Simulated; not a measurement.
Start from `N[SiH]1C[SiH2]1` and change one atom or group to get `N[Si]1(O)C[SiH2]1`.

PBE0-D4/def2-TZVP geometries, multiplicity 1. Each molecule was computed in one conformer, which needn't be the lowest.

```json
{"property": "HOMO–LUMO gap (PBE0/def2-TZVPP) / eV", "`N[SiH]1C[SiH2]1`": "6.51"}
{"property": "LUMO energy (PBE0/def2-TZVPP) / eV", "`N[SiH]1C[SiH2]1`": "0.05"}
{"property": "HOMO–LUMO gap (B3LYP/def2-TZVPP) / eV", "`N[SiH]1C[SiH2]1`": "6.13"}
{"property": "LUMO energy (ωB97M-V/def2-TZVPP) / eV", "`N[SiH]1C[SiH2]1`": "1.73"}
{"property": "HOMO energy (PBE/def2-TZVPP) / eV", "`N[SiH]1C[SiH2]1`": "-5.45"}
{"property": "HOMO energy (B3LYP/def2-TZVPP) / eV", "`N[SiH]1C[SiH2]1`": "-6.27"}
```

Problem. What does the change do to each property? (Estimate.)

Solution. The program gave:
```json
{"property": "HOMO–LUMO gap (PBE0/def2-TZVPP) / eV", "`N[Si]1(O)C[SiH2]1`": "6.17", "shift": "-0.34"}
{"property": "LUMO energy (PBE0/def2-TZVPP) / eV", "`N[Si]1(O)C[SiH2]1`": "0.06", "shift": "0.01"}
{"property": "HOMO–LUMO gap (B3LYP/def2-TZVPP) / eV", "`N[Si]1(O)C[SiH2]1`": "5.75", "shift": "-0.38"}
{"property": "LUMO energy (ωB97M-V/def2-TZVPP) / eV", "`N[Si]1(O)C[SiH2]1`": "1.68", "shift": "-0.05"}
{"property": "HOMO energy (PBE/def2-TZVPP) / eV", "`N[Si]1(O)C[SiH2]1`": "-5.04", "shift": "0.41"}
{"property": "HOMO energy (B3LYP/def2-TZVPP) / eV", "`N[Si]1(O)C[SiH2]1`": "-5.93", "shift": "0.34"}
```

B3LYP here is the variant with VWN-RPA as its local correlation; programs differ in this.

Positive LUMOs are unbound, so they and the gaps depend on the basis.

Wall times of runs on species here (11 to 12 atoms): PBE0-D4/def2-TZVPP single point (2 runs), 2.7 to 3.6 s each on 2 to 4 threads; B97M-V/def2-TZVPP single point, 7 s on 2 threads; PBE0-D4/def2-TZVP relaxation (2 runs), 36 to 87 s each on 2 to 4 threads; PBE0-D4/def2-TZVP vibrational analysis, 2.1 min on 2 threads. They ran on Intel Xeon Platinum 8259CL or Intel Xeon Platinum 8581C. The hosts were shared, so the times are rough. The program was a development build.
